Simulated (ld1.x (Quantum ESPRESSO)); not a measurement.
**Logarithmic derivatives: rhodium (Rh), PAW**

rhodium, PAW, made with ld1.x (Quantum ESPRESSO) 7.5 (PBE, scalar-relativistic). Core [Ar] 3d10 4s2, reference 4p6 4d6 5s0 5p0 (charge +3). Waves: 5s (bound, empty): rcut 1.50, rcutus 1.85 bohr; 5s channel at 0.2 Ry: rcut 1.50, rcutus 1.85 bohr; 4p (bound): rcut 1.50, rcutus 1.75 bohr; 5p (bound, empty): rcut 1.50, rcutus 1.75 bohr; 4d (bound): rcut 1.10, rcutus 1.35 bohr; 4d channel at 0.4 Ry: rcut 1.10, rcutus 1.35 bohr. Local part: all-electron potential smoothed inside 1.60 bohr (lloc = -1). Core correction: a·sin(br)/r model core, default radius (ld1.x builds one for every PAW set, though the input has nlcc=.false.). Augmentation charge: BG, radius 1.15 bohr.

The phase is arctan(r·u′/u) with u = r·R(r), unwrapped; energies in Ry, scanned from -8 to 5 Ry. A pole is an energy at which the radial function vanishes at the test radius. The pseudo phase is shifted by a multiple of π to meet the all-electron one at the reference energy, and phase errors are pseudo minus all-electron; the curves can meet again beyond the range given. Levels narrower than the energy grid can be missing from the lists of poles.

```json
{"channel": "s", "radius (bohr)": "1.99", "reference energy (Ry)": "-2.18", "poles, all-electron": "4.18", "poles, pseudo": "3.36", "unbroken range about the reference energy with phases within 0.05 rad": "-7.4 to 3.8", "phase error 1 Ry above the reference energy (rad)": "-0.003"}
{"channel": "p", "radius (bohr)": "1.99", "reference energy (Ry)": "-1.66", "poles, all-electron": "-5.99", "poles, pseudo": "-5.96, -5.30", "unbroken range about the reference energy with phases within 0.05 rad": "-5.0 to -0.2", "phase error 1 Ry above the reference energy (rad)": "-0.015"}
{"channel": "d", "radius (bohr)": "1.99", "reference energy (Ry)": "-2.90", "poles, all-electron": "-1.98", "poles, pseudo": "-1.98", "unbroken range about the reference energy with phases within 0.05 rad": "the whole range", "phase error 1 Ry above the reference energy (rad)": "+0.000"}
```

The ghost test of this file was not conclusive. Its overlap operator is not positive definite in a basis up to 400 Ry (lowest eigenvalue s -0.02, p -0.63), so the file is unfit for use: the generalised eigenproblem breaks down once the basis is large enough, and its test numbers describe a broken file.

Phases in the d channel:

```json
{"E (Ry)": "-8.00", "all-electron": "1.351", "pseudo": "1.351"}
{"E (Ry)": "-7.76", "all-electron": "1.345", "pseudo": "1.345"}
{"E (Ry)": "-7.52", "all-electron": "1.339", "pseudo": "1.339"}
{"E (Ry)": "-7.28", "all-electron": "1.333", "pseudo": "1.333"}
{"E (Ry)": "-7.04", "all-electron": "1.325", "pseudo": "1.325"}
{"E (Ry)": "-6.80", "all-electron": "1.317", "pseudo": "1.317"}
{"E (Ry)": "-6.56", "all-electron": "1.308", "pseudo": "1.308"}
{"E (Ry)": "-6.32", "all-electron": "1.298", "pseudo": "1.298"}
{"E (Ry)": "-6.08", "all-electron": "1.286", "pseudo": "1.286"}
{"E (Ry)": "-5.84", "all-electron": "1.272", "pseudo": "1.272"}
{"E (Ry)": "-5.60", "all-electron": "1.256", "pseudo": "1.256"}
{"E (Ry)": "-5.36", "all-electron": "1.237", "pseudo": "1.237"}
{"E (Ry)": "-5.12", "all-electron": "1.214", "pseudo": "1.214"}
{"E (Ry)": "-4.88", "all-electron": "1.185", "pseudo": "1.185"}
{"E (Ry)": "-4.64", "all-electron": "1.146", "pseudo": "1.146"}
{"E (Ry)": "-4.40", "all-electron": "1.094", "pseudo": "1.094"}
{"E (Ry)": "-4.16", "all-electron": "1.017", "pseudo": "1.017"}
{"E (Ry)": "-3.92", "all-electron": "0.894", "pseudo": "0.894"}
{"E (Ry)": "-3.68", "all-electron": "0.673", "pseudo": "0.672"}
{"E (Ry)": "-3.44", "all-electron": "0.231", "pseudo": "0.230"}
{"E (Ry)": "-3.20", "all-electron": "-0.469", "pseudo": "-0.469"}
{"E (Ry)": "-2.96", "all-electron": "-1.000", "pseudo": "-1.000"}
{"E (Ry)": "-2.72", "all-electron": "-1.269", "pseudo": "-1.269"}
{"E (Ry)": "-2.48", "all-electron": "-1.414", "pseudo": "-1.414"}
{"E (Ry)": "-2.24", "all-electron": "-1.504", "pseudo": "-1.504"}
{"E (Ry)": "-2.00", "all-electron": "-1.566", "pseudo": "-1.566"}
{"E (Ry)": "-1.76", "all-electron": "-1.612", "pseudo": "-1.612"}
{"E (Ry)": "-1.52", "all-electron": "-1.649", "pseudo": "-1.649"}
{"E (Ry)": "-1.28", "all-electron": "-1.681", "pseudo": "-1.681"}
{"E (Ry)": "-1.04", "all-electron": "-1.709", "pseudo": "-1.709"}
{"E (Ry)": "-0.80", "all-electron": "-1.736", "pseudo": "-1.736"}
{"E (Ry)": "-0.56", "all-electron": "-1.761", "pseudo": "-1.761"}
{"E (Ry)": "-0.32", "all-electron": "-1.787", "pseudo": "-1.787"}
{"E (Ry)": "-0.08", "all-electron": "-1.813", "pseudo": "-1.813"}
{"E (Ry)": "0.16", "all-electron": "-1.841", "pseudo": "-1.842"}
{"E (Ry)": "0.40", "all-electron": "-1.873", "pseudo": "-1.873"}
{"E (Ry)": "0.64", "all-electron": "-1.907", "pseudo": "-1.907"}
{"E (Ry)": "0.88", "all-electron": "-1.948", "pseudo": "-1.948"}
{"E (Ry)": "1.12", "all-electron": "-1.996", "pseudo": "-1.996"}
{"E (Ry)": "1.36", "all-electron": "-2.054", "pseudo": "-2.054"}
{"E (Ry)": "1.60", "all-electron": "-2.127", "pseudo": "-2.127"}
{"E (Ry)": "1.84", "all-electron": "-2.222", "pseudo": "-2.222"}
{"E (Ry)": "2.08", "all-electron": "-2.348", "pseudo": "-2.349"}
{"E (Ry)": "2.32", "all-electron": "-2.519", "pseudo": "-2.520"}
{"E (Ry)": "2.56", "all-electron": "-2.749", "pseudo": "-2.750"}
{"E (Ry)": "2.80", "all-electron": "-3.039", "pseudo": "-3.041"}
{"E (Ry)": "3.04", "all-electron": "-3.356", "pseudo": "-3.358"}
{"E (Ry)": "3.28", "all-electron": "-3.646", "pseudo": "-3.648"}
{"E (Ry)": "3.52", "all-electron": "-3.875", "pseudo": "-3.876"}
{"E (Ry)": "3.76", "all-electron": "-4.044", "pseudo": "-4.045"}
{"E (Ry)": "4.00", "all-electron": "-4.169", "pseudo": "-4.170"}
{"E (Ry)": "4.24", "all-electron": "-4.262", "pseudo": "-4.262"}
{"E (Ry)": "4.48", "all-electron": "-4.333", "pseudo": "-4.333"}
{"E (Ry)": "4.72", "all-electron": "-4.389", "pseudo": "-4.389"}
{"E (Ry)": "4.96", "all-electron": "-4.434", "pseudo": "-4.434"}
```

The calculation behind this took 1.6 s of wall time on one thread (processor not recorded).
